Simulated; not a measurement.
`C=C1C[Si]1(O)Cl`, charge 0, multiplicity 1.

Problem. Give a relaxed structure at PBE0-D4/def2-TZVP (the Gaussian-basis code of the program). (Best estimate.)

Solution. The calculation gave: 
```xyz
11

C    -0.246   -0.652   -1.879
C    -0.094   -0.153   -0.667
C    -0.948    0.795    0.222
Si    0.615    0.194    0.942
O     0.580   -0.842    2.198
Cl    2.249    1.414    1.072
H    -1.116   -0.420   -2.491
H     0.495   -1.315   -2.313
H    -1.043    1.820   -0.133
H    -1.900    0.385    0.560
H     1.408   -1.227    2.489
```
This is one stationary point; other conformers may exist.

Wall time of a run on this molecule (11 atoms): PBE0-D4/def2-TZVP relaxation, 90 s. It ran on 4 threads of Arm Neoverse V1. The host was shared, so the time is rough. The program was a development build.
